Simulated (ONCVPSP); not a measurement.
## Building the ONCV potential for Cm (PBE, scalar-relativistic).

Input for ONCVPSP 4.0.1:

```
# ATOM AND REFERENCE CONFIGURATION
# atsym  z   nc   nv     iexc    psfile
  Cm 96.00   13    5        4      upf
#
#   n    l    f
    1    0    2.00
    2    0    2.00
    2    1    6.00
    3    0    2.00
    3    1    6.00
    3    2   10.00
    4    0    2.00
    4    1    6.00
    4    2   10.00
    4    3   14.00
    5    0    2.00
    5    1    6.00
    5    2   10.00
    5    3    7.00
    6    0    2.00
    6    1    6.00
    6    2    2.00
    7    0    1.00
#
# PSEUDOPOTENTIAL AND OPTIMIZATION
# lmax
    3
#
#   l,   rc,      ep,       ncon, nbas, qcut
    0    2.00    0.00    4    7    5.30
    1    2.80    0.00    4    7    4.00
    2    3.85    0.00    4    9    4.60
    3    1.15    0.00    4    8    8.60
#
# LOCAL POTENTIAL
# lloc, lpopt,  rc(5),   dvloc0
    4    5    0.75    3.00
#
# VANDERBILT-KLEINMAN-BYLANDER PROJECTORs
# l, nproj, debl
    0    2    1.90
    1    3    2.10
    2    1    3.50
    3    1    2.30
#
# MODEL CORE CHARGE
# icmod, fcfact, rcfact
    0    0.00    0.00
#
# LOG DERIVATIVE ANALYSIS
# epsh1, epsh2, depsh
   -4.00    5.00    0.02
#
# OUTPUT GRID
# rlmax, drl
    6.00    0.01
#
# TEST CONFIGURATIONS
# ncnf
    4
# nvcnf
#   n    l    f
    5
    5    3    7.00
    6    0    2.00
    6    1    6.00
    6    2    1.00
    7    0    2.00
#
    5
    5    3    7.00
    6    0    2.00
    6    1    6.00
    6    2    1.00
    7    0    1.00
#
    5
    5    3    7.00
    6    0    2.00
    6    1    6.00
    6    2    1.00
    7    0    0.00
#
    5
    5    3    7.00
    6    0    2.00
    6    1    6.00
    6    2    2.00
    7    0    0.00
#
```

Command:

```bash
oncvpsp.x < Cm.dat > Cm.out
```

Resulting log (shortened: citation, most of the input echo, consistency checks and plot data are left out):

```
ONCVPSP  (Optimized Norm-Conservinng Vanderbilt PSeudopotential)
scalar-relativistic version 4.0.1

#   n    l    f        energy (Ha)
    1    0    2.00    -4.7401202E+03
    2    0    2.00    -9.0107023E+02
    2    1    6.00    -7.3586070E+02
    3    0    2.00    -2.3069377E+02
    3    1    6.00    -1.8534206E+02
    3    2   10.00    -1.4880716E+02
    4    0    2.00    -6.0329757E+01
    4    1    6.00    -4.5556415E+01
    4    2   10.00    -3.1661008E+01
    4    3   14.00    -1.7258313E+01
    5    0    2.00    -1.3730503E+01
    5    1    6.00    -9.0692902E+00
    5    2   10.00    -4.4216983E+00
    5    3    7.00    -2.2304561E-01
    6    0    2.00    -2.0314492E+00
    6    1    6.00    -9.2801792E-01
    6    2    2.00    -6.0422100E-02
    7    0    1.00    -1.5709160E-01

Reference configufation results
  iterations    31
  all-electron total energy (Ha)   -3.12255614D+04

Begin loop to  construct optimized pseudo wave functions
and semi-local pseudopoentials for all angular momenta

Calculating optimized projector #   1

 for l=   0

    Fraction of norm inside rc  0.926467
    Optimizing pswf for qcut=   5.30 a_B^-1,  ecut=  14.06 Ha
    Residual kinetic energy error=  1.29D-04 Ha

    Energy error per electron        Cutoff
         Ha          eV             Ha
         0.01000     0.27211        9.31
         0.00100     0.02721       11.90
         0.00010     0.00272       14.96
         0.00001     0.00027       31.74

Calculating optimized projector #   2

 for l=   0

    Fraction of norm inside rc  0.050373
    Optimizing pswf for qcut=   5.30 a_B^-1,  ecut=  14.06 Ha
    Residual kinetic energy error=  8.06D-05 Ha

    Energy error per electron        Cutoff
         Ha          eV             Ha
         0.01000     0.27211        7.40
         0.00100     0.02721       11.01
         0.00010     0.00272       14.01
         0.00001     0.00027       30.03

   Wellstate for l =  1  n =  8
     eigenvalue =   1.1720
     asymptotic potential =   1.6720
     half-point radius =  4.7116

   Wellstate for l =  1  n = 10
     eigenvalue =   3.2720
     asymptotic potential =   3.7720
     half-point radius =  5.2075

Calculating optimized projector #   1

 for l=   1

    Fraction of norm inside rc  0.956425
    Optimizing pswf for qcut=   4.00 a_B^-1,  ecut=   8.01 Ha
    Residual kinetic energy error=  7.46D-06 Ha

    Energy error per electron        Cutoff
         Ha          eV             Ha
         0.01000     0.27211        4.50
         0.00100     0.02721        5.85
         0.00010     0.00272        6.89
         0.00001     0.00027        7.88

Calculating optimized projector #   2

 for l=   1

    Fraction of norm inside rc  0.256721
    Optimizing pswf for qcut=   4.00 a_B^-1,  ecut=   8.01 Ha
    Residual kinetic energy error=  9.58D-05 Ha

    Energy error per electron        Cutoff
         Ha          eV             Ha
         0.01000     0.27211        4.36
         0.00100     0.02721        5.70
         0.00010     0.00272        7.96
         0.00001     0.00027       24.16

Calculating optimized projector #   3

 for l=   1

    Fraction of norm inside rc  0.121813
    Optimizing pswf for qcut=   4.00 a_B^-1,  ecut=   8.01 Ha
    Residual kinetic energy error=  1.19D-03 Ha

    Energy error per electron        Cutoff
         Ha          eV             Ha
         0.01000     0.27211        5.63
         0.00100     0.02721        8.26
         0.00010     0.00272       19.72
         0.00001     0.00027       30.28

Calculating optimized projector #   1

 for l=   2

    Fraction of norm inside rc  0.696311
    Optimizing pswf for qcut=   4.60 a_B^-1,  ecut=  10.59 Ha
    Residual kinetic energy error=  1.69D-09 Ha

    Energy error per electron        Cutoff
         Ha          eV             Ha
         0.01000     0.27211        3.79
         0.00100     0.02721        5.34
         0.00010     0.00272        6.64
         0.00001     0.00027        7.80

Calculating optimized projector #   1

 for l=   3

    Fraction of norm inside rc  0.527370
    Optimizing pswf for qcut=   8.60 a_B^-1,  ecut=  36.94 Ha
    Residual kinetic energy error=  7.29D-02 Ha

    Energy error per electron        Cutoff
         Ha          eV             Ha
         0.01000     0.27211      111.53
         0.00100     0.02721      197.25
         0.00010     0.00272      229.73
         0.00001     0.00027      337.42

Construct Vanderbilt / Kleinmman-Bylander projectors

B matrix Hermiticity error, ll=   0
   1   2    2.0519E-04

  Orthonormal projector coefficients  2.3716E+01  1.7995E+00

B matrix Hermiticity error, ll=   1
   1   2   -2.3967E-04
   1   3   -3.7792E-04
   2   3   -1.4799E-04

  Orthonormal projector coefficients  2.0499E+01  2.1390E+00  2.7534E-01

Pseudoatom total energy  -96.205290

Diagnostic tests using Vanderbilt-Kleinman-Bylander pseudopotentials
  1 or more projectors used as specified by nproj input data

   l    rcore       rmatch      e in        delta e   norm test  slope test

   0   2.0061219   2.0670321  -2.0314492  -0.0000002   1.0001574   1.0001535
   0   2.0061219   2.0670321  -0.1570916   0.0000024   1.0000407   1.0000364

   1   2.8044276   2.8895761  -0.9280179   0.0000002   1.0001041   1.0001020
   1   2.8044276   2.8895761   1.1719821   0.0000092   1.0001422   1.0001422
   1   2.8044276   2.8895761   3.2719821   0.0000223   1.0002732   1.0002732

   2   3.8506781   3.9675931  -0.0604221  -0.0000001   0.9999999   1.0000014

   3   1.1501252   1.1850455  -0.2230456   0.0000654   1.0000211   0.9999730

 Testing for bound ghosts
   n   l    E NL Schr. Eq   E Basis Diag.   E Cutoff

       0                      -28.828321     47.28  WARNING - GHOST(-)
   1   0       -2.031449       -2.031425     47.28
   2   0       -0.157089       -0.114768     47.28

       1                      -10.646864     38.77  WARNING - GHOST(-)
   2   1       -0.928018       -0.928008     38.77

       2                       -7.327627     23.23  WARNING - GHOST(-)
   3   2       -0.060422       -0.060010     23.23

   4   3       -0.222980       -0.210307    223.43

 Testing for highly-localized positive-energy ghosts
       l    <radius>/rc     E Basis Diag.   E Cutoff

       0        0.392145        1.442517     47.28  WARNING - GHOST(+)

       1        0.959272        7.173741     38.77  WARNING - GHOST(+)

Test configuration 0

   n   l     f        eae           eps        diff
   1   0  2.0000-4740.12015905
   2   0  2.0000 -901.07022527
   2   1  6.0000 -735.86069966
   3   0  2.0000 -230.69376785
   3   1  6.0000 -185.34205592
   3   2 10.0000 -148.80716412
   4   0  2.0000  -60.32975728
   4   1  6.0000  -45.55641455
   4   2 10.0000  -31.66100847
   4   3 14.0000  -17.25831264
   5   0  2.0000  -13.73050304
   5   1  6.0000   -9.06929016
   5   2 10.0000   -4.42169830
   5   3  7.0000   -0.22304561   -0.22298018    6.54D-05
   6   0  2.0000   -2.03144922   -2.03144941   -1.96D-07
   6   1  6.0000   -0.92801792   -0.92801768    2.41D-07
   6   2  2.0000   -0.06042210   -0.06042215   -5.01D-08
   7   0  1.0000   -0.15709160   -0.15708917    2.44D-06

    Total energies and differences
      AE_ref= -3.12255614D+04  AE_tst= -3.12255614D+04  dif=  0.00D+00
      PS_ref= -9.62052897D+01  PS_tst= -9.62052897D+01  dif= -8.95D-13
      PSP excitation error=  8.95D-13

Test configuration 1

   n   l     f        eae           eps        diff
   1   0  2.0000-4740.14456048
   2   0  2.0000 -901.09617575
   2   1  6.0000 -735.88666350
   3   0  2.0000 -230.71916130
   3   1  6.0000 -185.36743884
   3   2 10.0000 -148.83270103
   4   0  2.0000  -60.35510509
   4   1  6.0000  -45.58179679
   4   2 10.0000  -31.68643659
   4   3 14.0000  -17.28367390
   5   0  2.0000  -13.75614870
   5   1  6.0000   -9.09517914
   5   2 10.0000   -4.44826456
   5   3  7.0000   -0.24988151   -0.24857364    1.31D-03
   6   0  2.0000   -2.05989006   -2.05881592    1.07D-03
   6   1  6.0000   -0.95364642   -0.95339149    2.55D-04
   6   2  1.0000   -0.07374954   -0.07391927   -1.70D-04
   7   0  2.0000   -0.16635620   -0.16628041    7.58D-05

    Total energies and differences
      AE_ref= -3.12255614D+04  AE_tst= -3.12256561D+04  dif= -9.47D-02
      PS_ref= -9.62052897D+01  PS_tst= -9.62999528D+01  dif= -9.47D-02
      PSP excitation error=  5.17D-06

Test configuration 2

   n   l     f        eae           eps        diff
   1   0  2.0000-4740.38169311
   2   0  2.0000 -901.33230017
   2   1  6.0000 -736.12279464
   3   0  2.0000 -230.95495246
   3   1  6.0000 -185.60323064
   3   2 10.0000 -149.06846491
   4   0  2.0000  -60.59098764
   4   1  6.0000  -45.81767896
   4   2 10.0000  -31.92229946
   4   3 14.0000  -17.51950372
   5   0  2.0000  -13.99198447
   5   1  6.0000   -9.33104959
   5   2 10.0000   -4.68413929
   5   3  7.0000   -0.48560175   -0.48460098    1.00D-03
   6   0  2.0000   -2.29636862   -2.29545614    9.12D-04
   6   1  6.0000   -1.18986085   -1.18946950    3.91D-04
   6   2  1.0000   -0.28776700   -0.28786204   -9.50D-05
   7   0  1.0000   -0.36333840   -0.36325069    8.77D-05

    Total energies and differences
      AE_ref= -3.12255614D+04  AE_tst= -3.12253936D+04  dif=  1.68D-01
      PS_ref= -9.62052897D+01  PS_tst= -9.60374146D+01  dif=  1.68D-01
      PSP excitation error= -7.21D-05

Test configuration 3

   n   l     f        eae           eps        diff
   1   0  2.0000-4740.65808961
   2   0  2.0000 -901.60723908
   2   1  6.0000 -736.39774501
   3   0  2.0000 -231.22917734
   3   1  6.0000 -185.87745222
   3   2 10.0000 -149.34267322
   4   0  2.0000  -60.86531688
   4   1  6.0000  -46.09200579
   4   2 10.0000  -32.19659781
   4   3 14.0000  -17.79373307
   5   0  2.0000  -14.26617465
   5   1  6.0000   -9.60530148
   5   2 10.0000   -4.95844782
   5   3  7.0000   -0.75912381   -0.75838673    7.37D-04
   6   0  2.0000   -2.57127841   -2.57043926    8.39D-04
   6   1  6.0000   -1.46269050   -1.46202692    6.64D-04
   6   2  1.0000   -0.53375787   -0.53362569    1.32D-04

    Total energies and differences
      AE_ref= -3.12255614D+04  AE_tst= -3.12249220D+04  dif=  6.39D-01
      PS_ref= -9.62052897D+01  PS_tst= -9.55656954D+01  dif=  6.40D-01
      PSP excitation error= -2.27D-04

Test configuration 4

   n   l     f        eae           eps        diff
   1   0  2.0000-4740.33953603
   2   0  2.0000 -901.28828756
   2   1  6.0000 -736.07876369
   3   0  2.0000 -230.91172891
   3   1  6.0000 -185.56002241
   3   2 10.0000 -149.02505764
   4   0  2.0000  -60.54786071
   4   1  6.0000  -45.77451576
   4   2 10.0000  -31.87908349
   4   3 14.0000  -17.47637652
   5   0  2.0000  -13.94859656
   5   1  6.0000   -9.28738465
   5   2 10.0000   -4.63967623
   5   3  7.0000   -0.44107210   -0.44173080   -6.59D-04
   6   0  2.0000   -2.24990710   -2.25042496   -5.18D-04
   6   1  6.0000   -1.14722214   -1.14721582    6.32D-06
   6   2  2.0000   -0.25982150   -0.25974029    8.12D-05

    Total energies and differences
      AE_ref= -3.12255614D+04  AE_tst= -3.12253144D+04  dif=  2.47D-01
      PS_ref= -9.62052897D+01  PS_tst= -9.59581063D+01  dif=  2.47D-01
      PSP excitation error= -1.92D-04
```

Note: ghosts flagged at negative energy: s at -784.5 eV, p at -289.7 eV, d at -199.4 eV; GHOST(+) flagged for s at 39.3 eV, p at 195.2 eV. A true bound ghost makes a file unfit for plane-wave use.

The run took about 6.8 s on one core of a shared server CPU.
